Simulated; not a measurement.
One change: `C[O][Mo](=[O])(=[O])[OH]` becomes `C[O][Mo](=[O])(=[O])[O]C`.

PBE0-D4/def2-TZVP geometries, multiplicity 1. Each molecule was computed in one conformer, which needn't be the lowest.

Elements past krypton have def2 core potentials.

| property | `C[O][Mo](=[O])(=[O])[OH]` |
| --- | --- |
| HOMO energy (PBE0/def2-TZVPP) / eV | -8.95 |
| ideal-gas entropy at 298 K and 1 bar (rigid rotor, harmonic PBE0-D4/def2-TZVP) / J/(mol·K) | 385 |
| LUMO energy (ωB97M-V/def2-TZVPP) / eV | 0.22 |
| LUMO energy (PBE0/def2-TZVPP) / eV | -1.94 |
| HOMO–LUMO gap (ωB97M-V/def2-TZVPP) / eV | 11.52 |
| LUMO energy (PBE/def2-TZVPP) / eV | -2.68 |

Task: What does the change do to each property? (Estimate.)

Result: the program gave:
```
                                                                                  property  `C[O][Mo](=[O])(=[O])[O]C`  shift
                                                        HOMO energy (PBE0/def2-TZVPP) / eV                       -8.73   0.22
ideal-gas entropy at 298 K and 1 bar (rigid rotor, harmonic PBE0-D4/def2-TZVP) / J/(mol·K)                         428     43
                                                     LUMO energy (ωB97M-V/def2-TZVPP) / eV                        0.38   0.16
                                                        LUMO energy (PBE0/def2-TZVPP) / eV                       -1.74   0.20
                                                   HOMO–LUMO gap (ωB97M-V/def2-TZVPP) / eV                       11.43  -0.09
                                                         LUMO energy (PBE/def2-TZVPP) / eV                       -2.47   0.21
```

The zero-point energy changes by 74.9 kJ/mol with +9 modes. Modes under 60 cm⁻¹, often nearly free rotors, make the harmonic entropy too high.

Positive LUMOs are unbound, so they and the gaps depend on the basis.

Wall-clock times of runs on species here (10 to 13 atoms): PBE0-D4/def2-TZVPP single point (2 runs), 3.2 to 9.5 s each on 2 to 4 threads, plus one NVIDIA H100 GPU for one of the runs; PBE0-D4/def2-TZVP vibrational analysis (2 runs), 2.2 to 2.5 min each on 2 to 4 threads, plus one NVIDIA H100 GPU for one of the runs. They ran on AMD EPYC 7R13 or Arm Neoverse V2. The hosts and some GPUs were shared, and the program was a development build.
